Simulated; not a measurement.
The radium ion Ra0.75+, configuration [Rn] 7s(up 0.75, down 0.5) (fractional occupations, a model configuration).

Method: scalar-relativistic Kohn-Sham, PBE, spin-polarised, spherical densities, point nucleus; computed with a radial shooting solver on a logarithmic mesh with Libxc functionals.

Energy parts (hartree):
total: -24974.1767
kinetic: 28897.2019
electron-nucleus: -62823.8692
Hartree: 9388.6512
exchange-correlation: -436.1605

Orbitals (lengths in bohr, moments of r in powers of bohr; r(90%) holds 90 % of the orbital's charge):
orbital  occ.  eigenvalue (hartree)  r(90%)
1s up       1             -3831.056  0.0268
1s down     1             -3831.056  0.0268
2s up       1             -704.1771  0.0954
2s down     1             -704.1771  0.0954
2p up       3             -593.0400  0.0922
2p down     3             -593.0400  0.0922
3s up       1             -174.7899   0.232
3s down     1             -174.7899   0.232
3p up       3             -143.5842   0.241
3p down     3             -143.5842   0.241
3d up       5             -114.7286   0.226
3d down     5             -114.7286   0.226
4s up       1             -43.00051   0.492
4s down     1             -43.00047   0.492
4p up       3             -32.79538   0.533
4p down     3             -32.79532   0.533
4d up       5             -21.92124   0.569
4d down     5             -21.92118   0.569
4f up       7             -10.16865   0.605
4f down     7             -10.16859   0.605
5s up       1              -9.06419    1.03
5s down     1              -9.06409    1.03
5p up       3              -6.02002    1.18
5p down     3              -6.01989    1.18
5d up       5              -2.69708    1.46
5d down     5              -2.69684    1.46
6s up       1              -1.43823    2.39
6s down     1              -1.43768    2.39
6p up       3              -0.76137    3.03
6p down     3              -0.76010    3.02
7s up    0.75              -0.24329    6.33
7s down   0.5              -0.23795    6.34

The highest occupied level is 7s down at -6.475 eV. Summed over all electrons, <r^2> = 85.71 bohr^2, which gives a Langevin (diamagnetic) susceptibility term of -67.9 x 10^-6 cm^3/mol. Spin moment in Bohr magnetons: 0.25. The density falls to 0.001 e/bohr^3 at r = 4.97 bohr.

Cost: the calculation behind this took 0.46 s of wall time on one thread (processor not recorded).
